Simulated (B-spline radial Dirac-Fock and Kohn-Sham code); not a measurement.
**How the binding energies of Fm add up**

System: neutral fermium, configuration [Rn] 5f10 6d2 7s2 (not the ground configuration); nuclear rms radius 5.8852 fm (A = 257).

The run's input, task.json:

```json
{"items": [{
  "Z": 100,
  "q": 0,
  "cfg": [[1, 0, 2], [2, 0, 2], [2, 1, 6], [3, 0, 2], [3, 1, 6], [3, 2, 10], [4, 0, 2], [4, 1, 6], [4, 2, 10], [4, 3, 14], [5, 0, 2], [5, 1, 6], [5, 2, 10], [5, 3, 10], [6, 0, 2], [6, 1, 6], [6, 2, 2], [7, 0, 2]],
  "A": 257,
  "rrms": 5.8852,
  "do": ["binding"]
}]}
```

Command: `python xray_run.py task.json out`

Calculated with an atomic code on a B-spline grid, using multi-electron Dirac-Fock with separately optimised hole states, Breit and Lamb-shift corrections added in first order. Correlation energy is missing from these numbers. Energies are counted from the vacuum level.

All terms are in eV, carry their sign (relaxation lowers the binding energy) and add up to the binding energy; ⟨r⟩ is the mean radius of the orbital in the initial state.

| subshell | −ε (Koopmans) | relaxation | Breit | QED | binding energy | ⟨r⟩ (bohr) |
| --- | --- | --- | --- | --- | --- | --- |
| K (1s) | 143043.0 | -116.21 | -645.22 | -346.16 | 141935.4 | 0.012 |
| L1 (2s) | 27816.5 | -70.70 | -83.84 | -60.62 | 27601.3 | 0.049 |
| L2 (2p1/2) | 26881.5 | -77.25 | -139.09 | -7.46 | 26657.8 | 0.040 |
| L3 (2p3/2) | 21029.8 | -69.23 | -68.79 | -8.50 | 20883.3 | 0.051 |
| M1 (3s) | 7305.8 | -41.90 | -17.21 | -14.18 | 7232.5 | 0.129 |
| M2 (3p1/2) | 6877.5 | -43.77 | -28.87 | -2.18 | 6802.7 | 0.121 |
| M3 (3p3/2) | 5487.8 | -39.33 | -13.33 | -2.37 | 5432.8 | 0.141 |
| M4 (3d3/2) | 4826.9 | -43.41 | -12.34 | 0.92 | 4772.1 | 0.121 |
| M5 (3d5/2) | 4561.8 | -42.03 | -8.19 | 0.29 | 4511.8 | 0.127 |
| N1 (4s) | 2006.1 | -21.79 | -4.16 | -3.88 | 1976.3 | 0.279 |
| N2 (4p1/2) | 1806.5 | -22.08 | -7.10 | -0.50 | 1776.8 | 0.276 |
| N3 (4p3/2) | 1424.9 | -19.73 | -2.78 | -0.58 | 1401.8 | 0.314 |
| N4 (4d3/2) | 1111.1 | -20.21 | -2.21 | 0.28 | 1089.0 | 0.308 |
| N5 (4d5/2) | 1043.0 | -19.55 | -1.17 | 0.12 | 1022.4 | 0.318 |
| N6 (4f5/2) | 629.5 | -20.86 | -0.20 | 0.28 | 608.7 | 0.302 |
| N7 (4f7/2) | 610.8 | -20.48 | 0.27 | 0.21 | 590.8 | 0.307 |
| O1 (5s) | 486.9 | -10.59 | -0.98 | -1.02 | 474.3 | 0.571 |
| O2 (5p1/2) | 402.4 | -10.28 | -1.65 | -0.10 | 390.4 | 0.588 |
| O3 (5p3/2) | 304.2 | -8.90 | -0.52 | -0.12 | 294.7 | 0.666 |
| O4 (5d3/2) | 178.0 | -8.06 | -0.30 | 0.09 | 169.7 | 0.729 |
| O5 (5d5/2) | 162.9 | -7.66 | -0.07 | 0.05 | 155.2 | 0.755 |
| O6,7 (5f) | 22.95 | -5.30 | 0.14 | 0.05 | 17.84 | 1.042 |
| P1 (6s) | 80.47 | -3.54 | -0.18 | -0.20 | 76.55 | 1.248 |
| P2 (6p1/2) | 52.08 | -3.19 | -0.27 | 0.00 | 48.62 | 1.371 |
| P3 (6p3/2) | 34.39 | -2.36 | -0.05 | 0.00 | 31.97 | 1.626 |
| P4,5 (6d) | 5.75 | -0.82 | 0.01 | 0.02 | ? | 2.831 |
| Q1 (7s) | 6.85 | -0.36 | -0.01 | -0.02 | 6.46 | 3.674 |

Question: Which binding energy belongs in the row of P4,5 (6d)?

Answer: 4.96 eV, the sum of the terms in that row (to rounding).

For the deepest level, K (1s), the Breit terms make up -0.455 % of the binding energy, QED -0.244 % and orbital relaxation -0.082 %.
